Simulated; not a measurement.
Cu(PMe2H)H (C₂H₈CuP). Charge 0, multiplicity 1. Geometry PBE-D4/def2-SVP.

```xyz
12

Cu    0.842   -2.266    0.298
P    -0.027   -0.371   -0.412
C    -1.505    0.239    0.516
C     1.109    1.088   -0.421
H    -0.529   -0.310   -1.757
H    -2.311   -0.518    0.454
H    -1.876    1.207    0.125
H    -1.229    0.356    1.583
H     1.496    1.240    0.606
H     1.971    0.873   -1.082
H     0.602    2.012   -0.763
H     1.458   -3.550    0.852
```

Estimate the orbital energies around the gap (eV) with HF/STO-3G, PBE-D4/def2-TZVPD, r2SCAN-D4/def2-TZVPD, r2SCANh-D4/def2-TZVP, r2SCAN0-D4/def2-TZVP.


| orbital | HF/STO-3G | PBE-D4/def2-TZVPD | r2SCAN-D4/def2-TZVPD | r2SCANh-D4/def2-TZVP | r2SCAN0-D4/def2-TZVP |
| --- | --- | --- | --- | --- | --- |
| HOMO−9 | -15.38 | -10.44 | -10.84 | -11.42 | -12.28 |
| HOMO−8 | -15.04 | -9.24 | -9.58 | -10.09 | -10.87 |
| HOMO−7 | -13.57 | -9.13 | -9.45 | -9.95 | -10.72 |
| HOMO−6 | -13.14 | -8.46 | -8.73 | -9.23 | -10.02 |
| HOMO−5 | -13.14 | -6.03 | -6.20 | -6.68 | -7.67 |
| HOMO−4 | -12.94 | -5.74 | -5.82 | -6.54 | -7.66 |
| HOMO−3 | -12.03 | -5.73 | -5.82 | -6.53 | -7.53 |
| HOMO−2 | -10.69 | -5.41 | -5.51 | -6.30 | -7.53 |
| HOMO−1 | -9.25 | -5.41 | -5.51 | -6.30 | -7.42 |
| HOMO | -2.79 | -4.86 | -4.93 | -5.35 | -5.98 |
| LUMO | 3.77 | -1.44 | -1.14 | -0.64 | -0.21 |
| LUMO+1 | 7.02 | -1.36 | -1.06 | -0.53 | -0.08 |
| LUMO+2 | 10.82 | -0.48 | 0.10 | 0.75 | 1.10 |
| LUMO+3 | 11.30 | -0.10 | 0.62 | 1.53 | 1.88 |
| LUMO+4 | 12.61 | 0.32 | 0.96 | 1.86 | 2.29 |
| LUMO+5 | 15.08 | 0.45 | 1.08 | 1.94 | 2.31 |

Run times: 5 timed runs behind this (inputs of 12 atoms) needed 0.35 to 5.5 s of wall time each (median 4.6 s), on 4 threads of Arm Neoverse V1. For example: PBE-D4/def2-TZVPD single point, 3 s; r2SCANh-D4/def2-TZVP single point, 4.6 s; r2SCAN0-D4/def2-TZVP single point, 4.7 s; r2SCAN-D4/def2-TZVPD single point, 5.5 s. This isn't a like-for-like benchmark. The hosts were shared with other jobs. The program was a development build.
